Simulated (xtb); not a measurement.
xtb was given this input:
```
$ xtb mol.xyz --gfn 2 --chrg 1 --alpb dmf --json

# file mol.xyz
4

C     -0.00695796     0.00985104    -0.11037218
O     -0.02341240    -0.02147629     1.07634088
O      0.09771270    -0.03387449    -1.21876599
H     -0.55265466     0.38369998     1.80163397
```

### Question
Estimate the HOMO-LUMO gap that xtb with GFN2-xTB with ALPB(dmf) returns for this input.

### Answer
8.00 eV

### Question
Give the total energy at the level GFN2-xTB with ALPB(dmf).

### Answer
-10.374346 Ha

### Question
Estimate the partial charges in atom order that GFN2-xTB with ALPB(dmf) returns for this input.

### Answer
C1 0.51, O2 -0.10, O3 0.01, H4 0.58
